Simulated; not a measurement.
Reaction (formal loss of a carbene): `C/N=C(\C)[SiH3]` → `C/N=C\[SiH3]` + `[CH2]` (triplet)

Program: an electronic-structure code. Geometries: PBE0-D4/def2-TZVP. ΔE: electronic, gas phase. CCSD(T)/CBS adds triple-zeta CCSD(T) − MP2 to the extrapolated MP2 energy (def2 sets, frozen cores). This one scheme is used for every species. Double bonds are as drawn, so ΔE can hold a change between cis and trans. DFT in def2-TZVPP. B3LYP here is the variant with VWN-RPA as its local correlation; programs differ in this. Triplets are unrestricted, without spin–orbit coupling.

`C/N=C(\C)[SiH3]`:

Cartesian coordinates in Å:
```
C 0.467 -0.712 1.918
N 0.939 -0.027 0.734
C 0.131 0.148 -0.234
C -1.304 -0.311 -0.242
Si 0.826 1.049 -1.739
H 1.267 -0.754 2.656
H -0.394 -0.204 2.369
H 0.154 -1.739 1.692
H -1.364 -1.395 -0.095
H -1.863 0.154 0.577
H -1.808 -0.067 -1.178
H 2.244 1.412 -1.521
H 0.012 2.271 -1.999
H 0.693 0.175 -2.939
```

`C/N=C\[SiH3]`:

```xyz
11

C     0.835    1.352    0.454
N     0.360    0.342    1.357
C    -0.271   -0.656    0.901
Si   -0.716   -1.052   -0.909
H     0.406    2.315    0.744
H     1.919    1.445    0.566
H     0.606    1.171   -0.607
H    -0.601   -1.385    1.650
H     0.501   -1.204   -1.750
H    -1.576    0.006   -1.504
H    -1.463   -2.335   -0.901
```

`[CH2]` (triplet):

Z-matrix (Å, degrees):
```
C
H 1 1.079
H 1 1.079 2 134.9
```

| level | ΔE (kcal/mol) |
| --- | --- |
| B3LYP-D4 | 106.2 |
| HF/def2-TZVPP | 72.3 |

(1) What does CCSD(T)/CBS give? (Estimate.)

Largest T1 diagnostic among the species: 0.012.

## Answers

(1) Computed: +108.1 kcal/mol. The listed levels differ from it by -1.9, -35.8 kcal/mol.

In def2-TZVPP, CCSD(T) changes the Hartree–Fock value by +32.9 kcal/mol (the triples alone add +2.8 kcal/mol) and MP2 changes it by +36.8 kcal/mol. From PBE to PBE0 (25 % exact exchange), in def2-TZVPP and without D4, ΔE moves by −1.5 kcal/mol.

CCSD(T)/CBS has its own doubt, a few kJ/mol and more with outer-core shells, so smaller differences from it don't rank the levels.

Wall times of runs on species here (3 to 14 atoms): PBE0-D4/def2-TZVPP single point (3 runs), 0.5 to 3.8 s each on 2 to 4 threads; B3LYP-D4/def2-TZVPP single point (3 runs), 0.66 to 6.5 s each on 2 to 4 threads; PBE0-D4/def2-TZVP relaxation (3 runs), 2.4 to 54 s each on 2 to 4 threads; PBE0-D4/def2-TZVP vibrational analysis (2 runs), 1.9 s to 3.1 min each on 2 threads; CCSD(T)/def2-TZVPP single point (3 runs), 1 s to 8.3 min each on 2 to 4 threads. They ran on AMD EPYC 7R13 or Arm Neoverse V1. The hosts were shared, and the program was a development build.
